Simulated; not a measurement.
Harmonic frequencies (cm⁻¹) at PBE0-D4/def2-TZVP from the program: 14, 56, 124, 134, 154, 254, 280, 312, 390, 443, 480, 577, 601, 672, 711, 759, 875, 890, 924, 1273, 1451, 1452, 1868, 1912, 1916, 2165, 2168, 3052, 3138, 3139.

Each molecule was computed in one conformer, which needn't be the lowest.

Task: Which molecule is it?
A. `[CH3][AlH][SiH2][GaH2]`
B. `C[SiH]([AlH2])[GaH2]`
C. `[SiH3]C[SiH2][SeH]`
D. `C[SiH2][AlH][GaH2]`

Result: D.

Wall times of runs on species here: PBE0-D4/def2-TZVP vibrational analysis (4 runs), 2.5 to 3.1 min each. They ran on 4 threads of various AMD EPYC, Arm Neoverse and Intel Xeon processors. Shared hosts; development build.
